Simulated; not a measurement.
## Cost against result

Saddle point of CH3ClOZn, closed shell (CH₃ClOZn ([CH3][O][Zn][Cl]) → ZnHCl ([Cl][ZnH]) + CH₂O ([CH2][O]) (still joined by a long Zn–O bond); bonds formed: Zn1–H4; bonds broken: C3–H4; bonds weakened to dative contacts: Zn1–O2), PBE0-D4/def2-TZVP structure:

```
7
angstrom
Zn -0.0782 0.9910 0.6722
O -0.1960 -1.0519 0.7015
C 0.0554 -0.9036 -0.5328
H 0.2237 0.7493 -0.9267
Cl -0.3254 2.3075 2.2931
H -0.7445 -0.9966 -1.2820
H 1.0648 -1.0959 -0.9253
```

Barriers are electronic and count from the start structure reached by relaxing down the imaginary mode.

Basis: as named in each row; cores frozen in the correlated methods. The 3s and 3p shells of Cu and Zn are frozen; filled d shells are correlated. B3LYP uses VWN-RPA correlation. Extrapolation: Hartree–Fock as exp(−7.88 √X), correlation as X^−2.97.

Times are rough, for one single point on 4 threads of a shared host (Arm Neoverse V2).

The estimate by CCSD(T) at an estimated basis limit (MP2 extrapolated from triple and quadruple zeta, plus CCSD(T) − MP2 in triple zeta) is 41.15 kcal/mol.

```tsv
method	basis	time (s)	barrier (kcal/mol)	method less estimate
SPW92	def2-SVP	under 1	35.40	-5.76
HF	STO-3G	under 1	96.87	55.71
PBE-D4	def2-SVP	under 1	35.28	-5.88
B3LYP-D4	6-31G	under 1	48.06	6.91
PBE0-D4	def2-SVP	under 1	38.27	-2.88
SPW92	def2-TZVPP	under 1	37.05	-4.11
PBE-D4	def2-TZVPP	1	37.21	-3.95
BLYP-D4	def2-TZVPP	1	38.63	-2.52
B3LYP-D4	def2-TZVPP	2	40.13	-1.02
BHLYP-D4	def2-TZVPP	2	41.96	0.81
PBE-D4	STO-3G	2	57.63	16.47
PBE0-D4	def2-TZVPP	2	39.13	-2.03
CAM-B3LYP-D4	def2-TZVPP	2	42.01	0.85
CCSD(T)	def2-SVP	2	39.49	-1.66
r2SCAN-D4	def2-TZVPP	3	37.12	-4.03
RPA on PBE	def2-TZVPP	3	39.11	-2.05
r2SCAN0-D4	def2-TZVPP	4	38.83	-2.32
B2PLYP	def2-TZVPP	4	41.38	0.23
PBE-QIDH	def2-TZVPP	4	41.30	0.15
wB97M-V	def2-SVP	4	38.76	-2.39
wB97X-V	def2-TZVPP	5	41.13	-0.03
wB97M-V	def2-TZVPP	6	39.86	-1.29
B97M-V	def2-TZVPP	7	37.75	-3.40
MP2	def2-QZVPP	10	43.56	2.41
CCSD(T)	def2-TZVPP	61	40.53	-0.62
```

All methods are single points on the PBE0-D4 structures.

No T1 diagnostic of these runs exceeds 0.017.

Such eliminations are a main way in which metal alkyl precursors decompose in metal-organic vapour deposition.

Labels in which every atom is bracketed show which atoms are joined, not bond orders.
